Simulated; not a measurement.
Trial structure: FH5OSi2 (intended: SMILES O[SiH2][SiH2]F), H7 moved onto O1.

```xyz
9

O     -1.7817     0.5127     0.2833
Si    -0.7269    -0.7795    -0.1207
Si     1.3926    -0.0957     0.0522
F      1.6933     0.4037     1.6343
H     -1.6338     1.1873    -0.4265
H     -0.9895    -1.2177    -1.4997
H     -1.8669     0.1658     1.2387
H      2.2942    -1.2047    -0.2930
H      1.6187     1.0282    -0.8686
```
Charge 0, spin multiplicity 1.

The numbers are results of PBE/def2-TZVP, restricted, not measurements.

After 21 energy evaluations the energy has fallen by 50.1 kcal/mol and it keeps the bonding that the shown geometry already has, which is not the intended one. The end point (C1): minimum.

Final geometry:
Bond lengths (Å): O1–Si2 2.080, O1–H5 0.990, O1–H7 0.975, Si2–Si3 2.378, Si2–H6 1.539, Si3–F4 1.636, Si3–H8 1.501, Si3–H9 1.539; angles (°): Si2–O1–H5 106.4, Si2–O1–H7 108.9, H5–O1–H7 107.0, O1–Si2–Si3 85.5, O1–Si2–H6 87.1, Si3–Si2–H6 83.2, Si2–Si3–F4 116.8, Si2–Si3–H8 119.6, Si2–Si3–H9 103.3, F4–Si3–H8 105.6, F4–Si3–H9 103.5, H8–Si3–H9 106.3.

Another start of this set ends 48.3 kcal/mol lower at this level (the intended structure, SMILES O[SiH2][SiH2]F; C1). Bonds are judged by distance (1.2 times the sum of covalent radii, 1.32 for bridging hydrogen, 1.5 where pieces are held stiffly; atoms across a flat four-ring of two O, N, S or halogen bridges, and doubly bridged s-block atoms, are not joined).
